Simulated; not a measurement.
Results of a calculation; reference values are marked as such.
Dispersion coefficients C6 (hartree bohr^6) between ground-configuration atoms and ions, from the Casimir-Polder integral (3/pi) of alpha_A(iw) alpha_B(iw). Code: a radial shooting solver on a logarithmic mesh with Libxc functionals. Model: non-relativistic Kohn-Sham, LB94 model potential, spin-polarised, spherical densities, point nucleus; open shells are filled with parallel spins first (spin-orbit coupling, left out, can overturn this in heavy ions). Response by self-consistent Sternheimer equations with the Hartree and adiabatic LDA kernel. For heavy and open-shell atoms this level of theory can miss by tens of per cent.

C6,Pa,H,O,Cu
Pa,3367,,,
H,146.5,7.973,,
O,168.5,10.14,14.63,
Cu,731.7,36.38,45.17,172.9

Static polarisabilities (bohr^3): Pa ([Rn] 5f2 6d1 7s2) 189.4, H (1s1) 5.200, O ([He] 2s2 2p4) 5.003, Cu ([Ar] 3d10 4s1) 30.99. The combination rule 2 Ca Cb / ((alpha_b/alpha_a) Ca + (alpha_a/alpha_b) Cb) gives 42.68 for O-Cu, against 45.17 from the integral.

Cost: 4 timed runs behind this took 0.1 to 11 s of wall time each, on one thread (processor not recorded).
